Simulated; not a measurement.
`C[Si](N)(F)Cl` + `CCO` → `CCO[Si](C)(F)Cl` + NH₃  (ligand exchange at the Si–N bond)

Computed with an electronic-structure code on PBE0-D4/def2-TZVP structures; ΔE is electronic, products minus reactants. CBS: MP2 limit from def2 TZ/QZ plus the TZ coupled-cluster correction, frozen cores. This one scheme is used for every species. DFT in def2-TZVPP. B3LYP here is the variant with VWN-RPA as its local correlation; programs differ in this. One conformer a species, not always the lowest.

```
             level  ΔE (kJ/mol)  difference from CCSD(T)/CBS
            PBE-D4        -48.3                          5.3
         r2SCAN-D4        -53.0                          0.6
           PBE0-D4        -48.7                          4.9
          B3LYP-D4        -55.0                         -1.4
           ωB97X-V        -51.8                          1.8
           ωB97M-V        -51.7                          1.9
            B2PLYP        -51.6                          2.0
               PBE        -43.9                          9.7
            r2SCAN        -51.2                          2.4
              PBE0        -44.4                          9.2
             B3LYP        -48.3                          5.3
     HF/def2-TZVPP        -52.7                          0.9
    MP2/def2-TZVPP        -54.6                         -1.0
SCS-MP2/def2-TZVPP        -54.7                         -1.1
   CCSD/def2-TZVPP        -53.5                          0.1
CCSD(T)/def2-TZVPP        -54.4                         -0.8
     HF/def2-QZVPP        -53.5                          0.1
    MP2/def2-QZVPP        -54.4                         -0.8
SCS-MP2/def2-QZVPP        -54.3                         -0.7
      HF/CBS(def2)        -53.6                          0.0
     MP2/CBS(def2)        -53.8                         -0.2
    CCSD/CBS(def2)        -52.8                          0.8
       CCSD(T)/CBS        -53.6                            0
```

Largest T1 diagnostic among the species: 0.010.

The D4 term adds −6.7 kJ/mol with B3LYP and −4.3 kJ/mol with PBE0; it sums over pairs of atoms, weighted by their polarisabilities, and B3LYP, whose exchange is more repulsive, gets the larger term.

CCSD(T)/CBS has its own doubt, a few kJ/mol and more with outer-core shells, so smaller differences from it don't rank the levels.

Wall-clock times of runs on species here (4 to 15 atoms): PBE-D4/def2-TZVPP single point (4 runs), 1.1 to 3.6 s each on 2 to 4 threads, plus one NVIDIA H100 GPU for one of the runs; wB97X-V/def2-TZVPP single point (4 runs), 1.9 to 11 s each on 2 to 4 threads, plus one NVIDIA H100 GPU for one of the runs; CCSD(T)/def2-QZVPP single point, 10 s on 2 threads; PBE0-D4/def2-TZVP vibrational analysis (3 runs), 7.5 s to 3.4 min each on 2 to 4 threads. The processor was AMD EPYC 7R13 (where recorded). Some hosts and some GPUs were shared, so the times are rough. The program was a development build.
